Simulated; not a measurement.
```yaml
crystal:
  periodic: [false, false, false]
  atoms:
    - {symbol: F, position_ang: [-0.445659, -0.930998, 2.124362]}
    - {symbol: C, position_ang: [-0.296838, -0.464336, 0.892319]}
    - {symbol: C, position_ang: [0.794688, 0.285536, 0.539653]}
    - {symbol: B, position_ang: [0.657388, 0.656638, -0.940189]}
    - {symbol: Al, position_ang: [-1.139728, -0.409804, -0.893938]}
    - {symbol: H, position_ang: [1.585506, 0.532626, 1.251265]}
    - {symbol: H, position_ang: [1.429160, 1.302137, -1.578744]}
    - {symbol: H, position_ang: [-2.492317, -1.028999, -1.450629]}
basis:
  gaussian: {orbitals: def2-mTZVPP, final_grid: {core_spheres: 1, valence_spheres: 1, degree: 1}}
hamiltonian: {xc: {name: r2SCAN}}
```

```sh
$ dft run in.yaml --threads 2 --pin off --events-out ev --progress --plain --max-ram 4352MiB
```

It prints (some lines left out):

```
Functional definition: r2SCAN
1099 factors; their error is unknown
mean field evaluation 1: about -12100.5875 eV, gradient 5.7e1 eV
mean field evaluation 2: about -12075.7521 eV, gradient 9.9e1 eV
mean field evaluation 4: about -12109.0819 eV, gradient 7.6e0 eV
mean field evaluation 8: about -12109.1766 eV, gradient 1.2e-1 eV
a density is far from that of the atoms, so the factors are made again for it
1476 factors; integrals over basis functions are off by at most 4.8e-4 eV
mean field -12175.44881501 eV, -447.4394911359 hartree, gradient 1.6e-5 eV, S^2 0.000000; 0 other end points of the search recorded, 0 dependent functions left out
reference -12175.44882696 eV, -447.4394915753 hartree; 21, 21 occupied and 97, 97 virtual orbitals, 1476 factors
Total energy: -12175.44882696 eV, -447.4394915753 hartree
```

In this input the integration grid is far too coarse. The calculation finished and met its thresholds. The result belongs to that input, not to the molecule as meant.
